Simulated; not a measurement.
Fm, 100 electrons, occupied as [Rn] 5f12 7s1 7p1 (not the ground configuration). Calculated with a radial shooting solver on a logarithmic mesh with Libxc functionals: scalar-relativistic Kohn-Sham, r2SCAN, spin-unpolarised, spherical densities, finite nucleus; meta-GGA in the generalised Kohn-Sham scheme; Fermi nuclear charge, rms radius 5.89 fm (estimated from 0.836 A^(1/3) + 0.57 fm).

X-ray form factor f0, the Fourier transform of the density (f0(0) = 100):

| sin(theta)/lambda (1/angstrom) | f0 (electrons) |
|---|---|
| 0.05 | 98.250 |
| 0.1 | 94.601 |
| 0.15 | 90.318 |
| 0.2 | 85.613 |
| 0.25 | 80.737 |
| 0.3 | 75.969 |
| 0.4 | 67.411 |
| 0.5 | 60.382 |
| 0.6 | 54.627 |
| 0.8 | 45.732 |
| 1 | 39.156 |
| 1.25 | 32.915 |
| 1.5 | 27.896 |
| 2 | 20.249 |

Cost: the calculation behind this needed 0.14 s of wall time on one thread (processor not recorded).
